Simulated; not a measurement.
The numbers below are computed, except where a source is named.
Question: All-electron atom: the berkelium ion Bk4+ in [Rn] 5f6 6d1 (not the ground configuration). Level of theory: non-relativistic Kohn-Sham, PBE, spin-polarised, spherical densities, point nucleus; open shells are filled with parallel spins first (spin-orbit coupling, left out, can overturn this in heavy ions); relativity is left out, which matters for an element this heavy (a radial shooting solver on a logarithmic mesh with Libxc functionals). Some entries of the table are withheld. Estimate them.

orbital,occ.,eigenvalue (hartree),<r> (bohr),<1/r> (bohr^-1)
1s down,1,-4122.739,0.01558,96.44
1s up,1,-4122.738,0.01558,96.44
2s up,1,-724.3578,0.06509,22.92
2s down,1,-724.3532,0.06509,22.92
2p up,3,-702.1584,0.05485,22.97
2p down,3,-702.1556,0.05485,22.97
3s up,1,-187.1576,0.1614,9.069
3s down,1,-187.1125,0.1614,9.069
3p up,3,-176.1724,0.1528,9.037
3p down,3,-176.1309,0.1528,9.037
3d up,5,-155.6458,0.1321,8.994
3d down,5,-155.6149,0.1321,8.995
4s up,1,-49.89857,0.3411,4.152
4s down,1,-49.88148,0.3410,4.152
4p up,3,-44.73133,0.3396,4.079
4p down,3,-44.71294,0.3395,4.079
4d up,5,-35.07208,0.3337,3.937
4d down,5,-35.04969,0.3336,3.937
4f up,7,-21.61787,0.3165,3.720
4f down,7,-21.58259,0.3164,3.720
5s up,1,-12.41855,0.6920,1.965
5s down,1,-12.27012,0.6904,1.971
5p up,3,-10.34168,0.7171,1.879
5p down,3,-10.18787,0.7154,1.885
5d up,5,-6.66367,0.7827,1.688
5d down,5,-6.50059,0.7812,1.693
6s up,1,-3.01974,1.481,0.8750
6s down,1,-2.91078,1.497,0.8623
6p up,3,(1),1.620,0.7938
5f up,6,-2.32044,1.011,1.283
6p down,3,(2),1.642,0.7800
5f down,0,-2.15845,1.021,1.275
6d up,1,-1.41539,2.051,0.6181
6d down,0,-1.35169,2.092,0.6034

Answer: 
(1) 6p up eigenvalue (hartree): -2.38426
(2) 6p down eigenvalue (hartree): -2.29027

The calculation behind this needed 0.26 s on one thread (processor not recorded).
